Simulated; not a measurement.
All-electron atom: Rf II in [Rn] 5f14 7s2 7p1 (not the ground configuration).

Method: scalar-relativistic Kohn-Sham, r2SCAN, spin-polarised, spherical densities, finite nucleus; open shells are filled with parallel spins first (spin-orbit coupling, left out, can overturn this in heavy ions); meta-GGA in the generalised Kohn-Sham scheme; Fermi nuclear charge, rms radius 5.95 fm (estimated from 0.836 A^(1/3) + 0.57 fm); computed with a radial shooting solver on a logarithmic mesh with Libxc functionals.

Energy parts (eV):
part                       energy
total                 -1046693.95
kinetic                1309240.53
electron-nucleus      -2720474.98
Hartree                 380654.30
exchange-correlation    -16113.79

Orbitals (lengths in bohr, moments of r in powers of bohr; r(90%) holds 90 % of the orbital's charge):
| orbital | occ. | eigenvalue (eV) | r(90%) |
|---|---|---|---|
| 1s up | 1 | -157820.6 | 0.0211 |
| 1s down | 1 | -157820.6 | 0.0211 |
| 2s up | 1 | -31064.24 | 0.0741 |
| 2s down | 1 | -31064.24 | 0.0741 |
| 2p up | 3 | -24476.27 | 0.0752 |
| 2p down | 3 | -24476.26 | 0.0752 |
| 3s up | 1 | -8167.083 | 0.180 |
| 3s down | 1 | -8167.081 | 0.180 |
| 3p up | 3 | -6382.304 | 0.194 |
| 3p down | 3 | -6382.302 | 0.194 |
| 3d up | 5 | -5118.904 | 0.184 |
| 3d down | 5 | -5118.901 | 0.184 |
| 4s up | 1 | -2243.729 | 0.373 |
| 4s down | 1 | -2243.724 | 0.373 |
| 4p up | 3 | -1662.709 | 0.414 |
| 4p down | 3 | -1662.704 | 0.414 |
| 4d up | 5 | -1178.792 | 0.437 |
| 4d down | 5 | -1178.786 | 0.437 |
| 4f up | 7 | -703.0175 | 0.436 |
| 4f down | 7 | -703.0117 | 0.436 |
| 5s up | 1 | -541.4947 | 0.742 |
| 5s down | 1 | -541.4764 | 0.742 |
| 5p up | 3 | -354.2391 | 0.852 |
| 5p down | 3 | -354.2265 | 0.852 |
| 5d up | 5 | -184.9027 | 0.998 |
| 5d down | 5 | -184.8890 | 0.998 |
| 6s up | 1 | -90.8536 | 1.62 |
| 6s down | 1 | -90.7999 | 1.62 |
| 6p up | 3 | -46.0695 | 2.07 |
| 6p down | 3 | -46.0552 | 2.08 |
| 5f up | 7 | -29.9574 | 1.46 |
| 5f down | 7 | -29.9273 | 1.46 |
| 7s up | 1 | -14.5523 | 4.38 |
| 7s down | 1 | -14.0021 | 4.20 |
| 7p up | 1 | -7.9293 | 5.75 |
| 7p down | 0 | -6.5671 | 5.37 |

The highest occupied level is 7p up at -7.929 eV. Summed over all electrons, <r^2> = 81.15 bohr^2, which gives a Langevin (diamagnetic) susceptibility term of -64.3 x 10^-6 cm^3/mol. The density falls to 0.001 e/bohr^3 at r = 4.96 bohr. Spin moment in Bohr magnetons: 1. The spin density at the nucleus is -62.54 e/bohr^3 (1s -0.91, 2s 0.29, 3s 0.47, 4s 0.33, 5s 0.71, 6s 1.41, 7s -64.83). The electron density at the nucleus is 1.95e+07 e/bohr^3 (large components only).

Time and hardware: the calculation behind this took 0.46 s of wall time on one thread (processor not recorded).
